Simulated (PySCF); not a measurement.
Spin-rotation constants: `InChI=1S/C5H9FO/c1-4(2)3-5(6)7/h4H,3H2,1-2H3`

Geometry (Å), atoms numbered from 1 in this order:
```xyz
16

C    -0.579    1.340    0.487
C    -0.319   -0.160    0.377
C    -1.579   -0.892   -0.076
C     0.825   -0.435   -0.604
C     2.153   -0.016   -0.081
O     2.480    0.390    0.976
F     3.111   -0.176   -1.051
H     0.313    1.859    0.827
H    -1.377    1.533    1.198
H    -0.875    1.748   -0.478
H    -0.022   -0.536    1.361
H    -2.394   -0.705    0.619
H    -1.411   -1.966   -0.121
H    -1.886   -0.548   -1.061
H     0.655    0.077   -1.556
H     0.896   -1.504   -0.827
```

Method: PySCF, GIAO PBE0/def2-SVP magnetisability, rotational g tensor and spin-rotation constants, non-relativistic, gas phase. Geometry: GFN2-xTB.

(1) Give the nuclear spin-rotation constants along the inertial axes (H = +C I·J) beside the isotropic shieldings.

## Answers

(1) Rotational constants 4.9374, 1.5135, 1.3159 GHz. A star marks the isotopologue with that one atom substituted, in its own axes.
```tsv
atom	isotope	Caa (kHz)	Cbb (kHz)	Ccc (kHz)	mean (kHz)	σ (ppm)
F7	19F	7.109	3.909	2.120	4.379	142.9
H8	1H	-0.119	-0.081	-0.152	-0.117	30.3
H9	1H	-0.096	-0.118	-0.142	-0.119	30.8
H10	1H	-0.582	-0.154	0.004	-0.244	31.5
H11	1H	-0.489	-0.141	0.008	-0.207	29.8
H12	1H	-0.086	-0.120	-0.142	-0.116	30.7
H13	1H	-0.533	-0.064	-0.075	-0.224	30.9
H14	1H	-0.551	-0.148	-0.004	-0.234	31.1
H15	1H	-0.565	-0.168	0.034	-0.233	29.8
H16	1H	-0.559	0.001	-0.105	-0.221	29.4
C1	13C*	0.719	0.185	0.166	0.357	174.2
C2	13C*	0.691	0.210	0.180	0.360	170.0
C4	13C*	0.640	0.266	0.234	0.380	155.1
C5	13C*	2.370	0.405	0.374	1.050	33.1
O6	17O*	-2.428	-0.729	-0.238	-1.132	-75.8
```
For the geometry as given, no vibrational averaging.

Timing: the PySCF run behind this (16 atoms in its input) took 14 s on one thread of Intel Xeon Platinum 8124M, with a peak memory of 0.73 GiB. The host was shared with other jobs, which can slow a run.
